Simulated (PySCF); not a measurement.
CH6InNO2, SMILES [NH2][In]([O]C)[OH].

Coordinates come from a B3LYP-D3(BJ)/def2-SVP optimisation. The structure was generated by enumeration; whether it is a known compound was not checked. The def2 effective core potentials stand for the cores of In; spin–orbit coupling is left out. One conformer was computed; it need not be the lowest.

Two levels are set side by side: TDA-PBE/def2-SVPD (PySCF) and TDA-CAM-B3LYP/def2-SVPD (PySCF). Vertical, same geometry. The lowest singlet is HOMO→LUMO 97 % with PBE and HOMO→LUMO 87 % with the other functional; states are paired by order. Differences are taken from unrounded values.

```json
[
 {"quantity": "lowest singlet excitation (eV)", "TDA-CAM-B3LYP": "4.65"},
 {"quantity": "lowest triplet excitation (TDA) (eV)", "TDA-CAM-B3LYP": "4.11"},
 {"quantity": "first bright state (f over 0.05) (eV)", "TDA-CAM-B3LYP": "5.80"},
 {"quantity": "its oscillator strength", "TDA-CAM-B3LYP": "0.07"}
]
```

**Question.** What does TDA-PBE give, and how far is it from TDA-CAM-B3LYP? (An estimate is asked for; the answer gives what the named calculation found.)

**Answer.** 
```tsv
quantity	TDA-PBE	TDA-PBE minus TDA-CAM-B3LYP
lowest singlet excitation (eV)	3.40	-1.25
lowest triplet excitation (TDA) (eV)	3.13	-0.98
first bright state (f over 0.05) (eV)	5.18	-0.62
its oscillator strength	0.07	0.00
```

A lower first singlet is the usual sign of a functional without exact exchange. Differences between two approximate levels are no errors against the true value.

Rough cost on one machine, each run with all the roots and properties that it gave: TDA-CAM-B3LYP against TDA-PBE about 4 times.
